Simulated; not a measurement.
Species: AlCl, charge 0, multiplicity 3. SMILES: [Al][Cl]
Coordinates optimised at B3LYP-D3(BJ)/def2-TZVP:
```xyz
2

Al     0.0000     0.0000    -1.2044
Cl     0.0000     0.0000     0.9210
```
Charge 0, spin multiplicity 3. This triplet is an excited state: the ground state of AlCl is the closed-shell singlet. The values below are measured from the triplet, so they exceed the singlet's electron affinity at this geometry by the singlet-triplet gap.

Property: vertical electron affinity (to the doublet state of charge -1; a negative value means that the extra electron is unbound and the number depends on the basis; each state is the SCF solution reached for its spin), in eV. Cores are frozen in MP2, double hybrids, RPA and coupled cluster. Open shells: UHF or UKS. Spin-orbit coupling is left out. Non-relativistic. Only the aug- sets hold the full diffuse shells that anions need, so the other rows hang on the basis. Basis-set limits of correlation are two-point, X^-3; Hartree-Fock from the larger set. The bracket is a focal-point correction in the basis named.

```tsv
level	program	vertical electron affinity (eV)	minus last row
HF/aug-cc-pV(D+d)Z	unnamed code	1.83	-1.20
HF/def2-SVPD	unnamed code	1.57	-1.46
HF/aug-cc-pV(T+d)Z	unnamed code	1.81	-1.22
HF/def2-QZVPPD	unnamed code	1.73	-1.30
SVWN5/def2-TZVPD	unnamed code	3.02	-0.01
PBE/def2-TZVPD	unnamed code	2.82	-0.21
wB97X/def2-TZVPD	unnamed code	3.00	-0.03
B2PLYP/def2-TZVPD	unnamed code	2.81	-0.22
MP2/aug-cc-pV(D+d)Z	unnamed code	2.65	-0.38
MP2/def2-TZVPPD	unnamed code	2.54	-0.49
MP2/CBS(def2-TZVPPD,def2-QZVPPD)	unnamed code	2.74	-0.29
CCSD/def2-SVPD	unnamed code	2.55	-0.48
CCSD/aug-cc-pV(T+d)Z	unnamed code	2.92	-0.11
CCSD/def2-TZVPPD	unnamed code	2.76	-0.27
CCSD(T)/def2-SVPD	unnamed code	2.58	-0.45
CCSD(T)/aug-cc-pV(Q+d)Z	unnamed code	3.01	-0.02
RI-MP2/CBS(aug-cc-pV(T+d)Z,aug-cc-pV(Q+d)Z)+[CCSD(T)-MP2]/aug-cc-pV(T+d)Z	unnamed code	3.06	0.03
RI-MP2/CBS(def2-TZVPPD,def2-QZVPPD)+[CCSD(T)-MP2]/def2-TZVPPD	unnamed code	3.00	-0.03
RI-MP2/CBS(def2-TZVPPD,def2-QZVPPD)+[CCSD(T)-MP2]/def2-QZVPPD	unnamed code	2.98	-0.05
CCSD(T)/CBS(def2-TZVPPD,def2-QZVPPD)	unnamed code	2.96	-0.07
CCSD(T)/CBS(aug-cc-pV(T+d)Z,aug-cc-pV(Q+d)Z)	unnamed code	3.03	0.00
```
